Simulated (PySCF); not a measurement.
One of the candidates below gave these computed data.

All candidates are C5H5NO.

| technique | computed result |
| --- | --- |
| Dipole | 2.95 D [PBE0/def2-SVPD] |
| Rotational structure | rotational constants A, B, C: 9.448, 1.309, 1.150 GHz [GFN2-xTB] |
| Triplet | lowest triplet excitation (Tamm–Dancoff): 3.12 eV [TDA PBE0/def2-SVPD] |
| 13C NMR | chemical shifts (computed TMS as zero) by class: 158.5 (1 C), 141.3 (1 C), 95.2 (1 C), 91.0 (1 C), 82.2 (1 C) ppm [GIAO PBE0/pcSseg-1] |
| Polarisability | 77.4 au [PBE0/def2-SVPD] |
| NMR, other nuclei | isotropic shieldings of nuclei other than C and H, by class: 96 (1 N), -113 (1 O) ppm [GIAO PBE0/pcSseg-1] |
| UV, first state | lowest singlet excitation: 4.99 eV (249 nm, f = 0.526) [TDDFT PBE0/def2-SVPD] |

Gas-phase values; electronic properties from PySCF, density fitting. Levels stand in brackets. Geometry: GFN2-xTB, one conformer, isolated molecule. NMR classes are plain means over equivalent atoms (diastereotopic ones count apart unless rotation or inversion swaps them), as if these changed places fast.

Problem. Which candidate is it?
A. `C#C/C=C\NC=O`
B. `N#CC/C=C/C=O`
C. `CO[C@H]1C=C1C#N`

Solution. A. It is `C#C/C=C\NC=O`. Numbering: `[CH:1]#[C:2]/[CH:3]=[CH:4]\[NH:5][CH:6]=[O:7]`. Its formula, C5H5NO, gives 4 degrees of unsaturation: 0 rings and 4 π bonds in the structure found. 5 carbons fall into 5 classes; from least to most shielded: amide carbonyl carbon [C6] (158.5 ppm), vinylic carbon bearing nitrogen [C4] (141.3 ppm), terminal alkyne carbon [C1] (95.2 ppm), alkene CH carbon [C3] (91.0 ppm), alkyne carbon [C2] (82.2 ppm). The other shieldings belong to: 96 ppm, amide nitrogen [N5]; -113 ppm, amide oxygen [O7]. S1 is mainly HOMO→LUMO (weight 0.95); the largest Löwdin shares of the orbital it empties are 0.22 on the alkene CH carbon, 0.18 on the terminal alkyne carbon, 0.16 on the vinylic carbon bearing nitrogen and 0.15 on the amide nitrogen, of the orbital it fills 0.21 on the vinylic carbon bearing nitrogen, 0.16 on the alkene CH carbon, 0.14 on the amide carbonyl carbon and 0.13 on the terminal alkyne carbon. The optimised geometry has point group Cs and is an asymmetric top.

The others, at the same levels:
- `N#CC/C=C/C=O` fails: its computed 13C shifts are 195.9 (1 C), 153.2 (1 C), 144.2 (1 C), 119.3 (1 C), 23.6 (1 C) ppm, lowest singlet excitation is 3.62 eV (343 nm, f = 0.000) (against 4.99 eV) and static isotropic polarisability is 68.9 au (against 77.4 au).
- `CO[C@H]1C=C1C#N` fails: its computed 13C shifts are 140.1 (1 C), 122.1 (1 C), 115.5 (1 C), 60.2 (1 C), 58.6 (1 C) ppm, lowest singlet excitation is 4.38 eV (283 nm, f = 0.000) (against 4.99 eV) and lowest triplet excitation (Tamm–Dancoff) is 3.53 eV (against 3.12 eV).

Each candidate is one conformer, not necessarily the lowest. Dipoles, sizes and rotational constants follow the conformer. The torsions of the flexible species, by atom-mapped SMILES:
- `[CH:1]#[C:2]/[CH:3]=[CH:4]\[NH:5][CH:6]=[O:7]`: C3–C4–N5–C6 180°, C4–N5–C6–O7 0°
- `[N:1]#[C:2][CH2:3]/[CH:4]=[CH:5]/[CH:6]=[O:7]`: C2–C3–C4–C5 -122°, C4–C5–C6–O7 178°
- `[CH3:1][O:2][C@H:3]1[CH:4]=[C:5]1[C:6]#[N:7]`: C1–O2–C3–C4 -145°

Wall times with 12 atoms in the input: PBE0/pcSseg-1 NMR shielding (3 runs), 13 to 23 s each; TDDFT PBE0/def2-SVPD (3 runs), 18 to 65 s each. They ran on one thread of Intel Xeon Platinum 8581C (where recorded). This isn't a like-for-like benchmark. Some hosts were shared, so the times are rough.
